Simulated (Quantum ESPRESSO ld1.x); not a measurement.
The run below uses ld1.x (Quantum ESPRESSO 7.5).

```
 &input
    atom='I',
    iswitch=1,
    rel=2,
    dft='PBESOL',
    config='[Kr] 4d10 5s2 5p4',
    rel_dist='average',
    verbosity='high',
    lsmall=.true.,
    prefix='ld1',
    max_out_wfc=37,
    file_charge='ld1.rho',
 /
```

Command: `OMP_NUM_THREADS=1 ld1.x < ld1.in > ld1.out`

Output (excerpt):

```
     Program LD1 v.7.5 starts

     --------------------------- All-electron run ----------------------------

     dirac relativistic calculation

     atomic number is 53.00
     dft =PBESOL   lsd =0 sic =0 latt =0  beta=0.20 tr2=1.0E-14
     Exchange-correlation= PBESOL
                           (   1   4  10   8   0   0   0)
     mesh =2073 r(mesh) = 100.05380 a.u. xmin = -8.00 dx = 0.00800
     1 Ry =  13.60569312 eV, c = 137.03599908

     n l j   nl                  e(Ry)          e(Ha)          e(eV)
     Spin orbit split results
     1 0 0.5 1S 1( 2.00)   -2422.083325026   -1211.041662513 -32954.1224386
     2 0 0.5 2S 1( 2.00)    -374.708909317    -187.354454659  -5098.1744306
     2 1 0.5 2P 1( 2.00)    -351.653022077    -175.826511038  -4784.4831042
     2 1 1.5 2P 1( 4.00)    -329.712817624    -164.856408812  -4485.9714153
     3 0 0.5 3S 1( 2.00)     -76.176163694     -38.088081847  -1036.4295065
     3 1 0.5 3P 1( 2.00)     -66.643045162     -33.321522581   -906.7248213
     3 1 1.5 3P 1( 4.00)     -62.514790247     -31.257395123   -850.5570517
     4 0 0.5 4S 1( 2.00)     -13.944765447      -6.972382723   -189.7281993
     4 1 0.5 4P 1( 2.00)     -10.617643538      -5.308821769   -144.4603997
     4 1 1.5 4P 1( 4.00)      -9.810770539      -4.905385269   -133.4823333
     3 2 1.5 3D 1( 4.00)     -45.706029276     -22.853014638   -621.8622082
     3 2 2.5 3D 1( 6.00)     -44.837597639     -22.418798820   -610.0465939
     4 2 1.5 4D 1( 4.00)      -4.463017572      -2.231508786    -60.7224475
     4 2 2.5 4D 1( 6.00)      -4.336652848      -2.168326424    -59.0031678
     5 0 0.5 5S 1( 2.00)      -1.931833919      -0.965916959    -26.2839395
     5 1 0.5 5P 1( 1.33)      -1.188524885      -0.594262442    -16.1707049
     5 1 1.5 5P 1( 2.67)      -1.103601483      -0.551800741    -15.0152631
     Averaged results
     1 0     1S 1( 2.00)   -2422.083325026   -1211.041662513 -32954.1224386
     2 0     2S 1( 2.00)    -374.708909317    -187.354454659  -5098.1744306
     2 1     2P 1( 6.00)    -337.026219109    -168.513109554  -4585.4753116
     3 0     3S 1( 2.00)     -76.176163694     -38.088081847  -1036.4295065
     3 1     3P 1( 6.00)     -63.890875218     -31.945437609   -869.2796416
     4 0     4S 1( 2.00)     -13.944765447      -6.972382723   -189.7281993
     4 1     4P 1( 6.00)     -10.079728205      -5.039864103   -137.1416887
     3 2     3D 1(10.00)     -45.184970294     -22.592485147   -614.7728396
     4 2     4D 1(10.00)      -4.387198738      -2.193599369    -59.6908797
     5 0     5S 1( 2.00)      -1.931833919      -0.965916959    -26.2839395
     5 1     5P 1( 4.00)      -1.131909284      -0.565954642    -15.4004104

     final scf error:  8.3E-15 reached in  22 iterations

     Etot =  -14231.283795 Ry,   -7115.641897 Ha, -193626.480056 eV

     Ekin =   15084.001684 Ry,    7542.000842 Ha,  205228.297981 eV
     Encl =  -34558.406881 Ry,  -17279.203440 Ha, -470191.078840 eV
     Eh   =    5599.702645 Ry,    2799.851323 Ha,   76187.835771 eV
     Exc  =    -356.581243 Ry,    -178.290622 Ha,   -4851.534967 eV

     normalization and overlap integrals

     s(1S/1S) =  1.000000  <r> =   0.0272  <r2> =    0.0010  r(max) =   0.0176
     LC norm =  0.96190863 + SC norm =  0.03809137 =  1.00000000
     s(2S/2S) =  1.000000  <r> =   0.1168  <r2> =    0.0161  r(max) =   0.0988
     LC norm =  0.99185747 + SC norm =  0.00814253 =  1.00000000
     s(2P/2P) =  1.000000  <r> =   0.0985  <r2> =    0.0119  r(max) =   0.0765
     LC norm =  0.99182788 + SC norm =  0.00817212 =  1.00000000
     s(2P/2P) =  1.000000  <r> =   0.1042  <r2> =    0.0132  r(max) =   0.0809
     LC norm =  0.99224179 + SC norm =  0.00775821 =  1.00000000
     s(3S/3S) =  1.000000  <r> =   0.3140  <r2> =    0.1128  r(max) =   0.2864
     LC norm =  0.99759030 + SC norm =  0.00240970 =  1.00000000
     s(3P/3P) =  1.000000  <r> =   0.3042  <r2> =    0.1075  r(max) =   0.2730
     LC norm =  0.99764687 + SC norm =  0.00235313 =  1.00000000
     s(3P/3P) =  1.000000  <r> =   0.3157  <r2> =    0.1156  r(max) =   0.2819
     LC norm =  0.99776015 + SC norm =  0.00223985 =  1.00000000
     s(4S/4S) =  1.000000  <r> =   0.7400  <r2> =    0.6190  r(max) =   0.6796
     LC norm =  0.99930911 + SC norm =  0.00069089 =  1.00000000
     s(4P/4P) =  1.000000  <r> =   0.7728  <r2> =    0.6809  r(max) =   0.6961
     LC norm =  0.99937163 + SC norm =  0.00062837 =  1.00000000
     s(4P/4P) =  1.000000  <r> =   0.8011  <r2> =    0.7317  r(max) =   0.7245
     LC norm =  0.99940747 + SC norm =  0.00059253 =  1.00000000
     s(3D/3D) =  1.000000  <r> =   0.2866  <r2> =    0.0973  r(max) =   0.2308
     LC norm =  0.99787725 + SC norm =  0.00212275 =  1.00000000
     s(3D/3D) =  1.000000  <r> =   0.2902  <r2> =    0.0996  r(max) =   0.2326
     LC norm =  0.99791040 + SC norm =  0.00208960 =  1.00000000
     s(4D/4D) =  1.000000  <r> =   0.9142  <r2> =    0.9789  r(max) =   0.7724
     LC norm =  0.99955013 + SC norm =  0.00044987 =  1.00000000
     s(4D/4D) =  1.000000  <r> =   0.9257  <r2> =    1.0037  r(max) =   0.7848
     LC norm =  0.99955957 + SC norm =  0.00044043 =  1.00000000
     s(5S/5S) =  1.000000  <r> =   1.9202  <r2> =    4.1608  r(max) =   1.6917
     LC norm =  0.99987827 + SC norm =  0.00012173 =  1.00000000
     s(5P/5P) =  1.000000  <r> =   2.2541  <r2> =    5.7877  r(max) =   1.9227
     LC norm =  0.99991240 + SC norm =  0.00008760 =  1.00000000
     s(5P/5P) =  1.000000  <r> =   2.3493  <r2> =    6.2865  r(max) =   2.0011
     LC norm =  0.99991923 + SC norm =  0.00008077 =  1.00000000

     LC charge = 51.81061521 + SC charge =  0.18938479 = 52.00000000

     ------------------------ End of All-electron run ------------------------
```

Run on one thread of a shared host, so times are rough (Intel(R) Xeon(R) Processor @ 2.60GHz): 0.49 s of CPU time, 1.4 s wall, 22 iterations on 2073 mesh points.
